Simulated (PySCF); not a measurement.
# Pa²⁺: ionisation energy

Pa²⁺ [Rn] 5f2 6d1 (high-spin determinant) → Pa³⁺ [Rn] 5f2 (high-spin determinant), as a difference of total energies. Calculation: PySCF 2.14, in cc-pVDZ-X2C; scalar relativity by spin-free X2C-1e. Correlated levels: valence: [Xe] 4f14 5d10 frozen. The calculations carry no spin-orbit coupling.

| method | ionisation energy (eV) |
| --- | --- |
| UHF | 17.549 |
| MP2 (valence) | 18.076 |
| SCS-MP2 (valence) | 17.945 |
| CCSD (valence) | 18.118 |
| CCSD(T) (valence) | 18.180 |

Task: How much does correlation contribute at CCSD(T) (valence)?

Result: 18.180 − (17.549) = 0.631 eV, measured against UHF.

A first-order spin-orbit estimate (lowest level to lowest level, LS coupling) adds 0.239 eV.

The ground level that NIST lists for one species does not belong to the high-spin term computed here, so part of any gap is the choice of state.

Errors of the correlated levels include the incompleteness of this basis and the frozen core.

One determinant can mix LS terms or lose the atom's symmetry, so its energy needn't be that of a pure term.

For comparison: 18.6 ± 0.4 eV (semi-empirical (NIST evaluation); NIST Atomic Spectra Database, ionization energies).
